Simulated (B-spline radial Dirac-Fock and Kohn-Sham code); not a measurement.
Levels of muonic ²⁶⁷Rf

Nucleus: ²⁶⁷Rf, uniformly charged sphere, rms radius 5.9532 fm (empirical formula).

Input of the calculation (task.json; shells as n, l, electrons):

```json
{"items": [{
  "Z": 104,
  "q": 0,
  "cfg": [[1, 0, 2], [2, 0, 2], [2, 1, 6], [3, 0, 2], [3, 1, 6], [3, 2, 10], [4, 0, 2], [4, 1, 6], [4, 2, 10], [4, 3, 14], [5, 0, 2], [5, 1, 6], [5, 2, 10], [5, 3, 14], [6, 0, 2], [6, 1, 6], [6, 2, 2], [7, 0, 2]],
  "A": 267,
  "rrms": 5.9532,
  "do": "muonic",
  "nuclei": [[267, 267.121787, 5.9532, "empirical formula", "sphere"]]
}]}
```

Command: `python xray2_run.py task.json out`

The computed values come from a radial atomic solver: the Dirac equation of a negative muon with reduced mass in the field of a spherical finite nucleus, with the Uehling potential to all orders; nuclear polarisation, deformation, hyperfine structure, self-energy, higher-order vacuum polarisation, relativistic recoil and electron screening are left out. For strongly deformed nuclei the low levels mix with nuclear rotations, which this model lacks.

```tsv
level	binding (keV)	point nucleus, no QED (keV)	vacuum polarisation (keV)	⟨r⟩ (fm)
1s1/2	14270	36840	85.710	7.7
2s1/2	5292	9651	28.886	20.8
2p1/2	7443	9651	50.470	12.8
2p3/2	7151	7899	47.033	13.4
3s1/2	2679	4078	12.065	41.5
3p1/2	3356	4078	17.699	31.0
3p3/2	3284	3555	17.018	31.7
3d3/2	3547	3555	19.973	24.1
3d5/2	3443	3435	18.305	25.2
```

Q: By how much does the finite nuclear size lower the 1s binding energy?

A: By 22660 keV, 61.50 % of the point-nucleus value (point value plus vacuum polarisation less the binding energy). The 1s orbit has ⟨r⟩ = 7.7 fm.
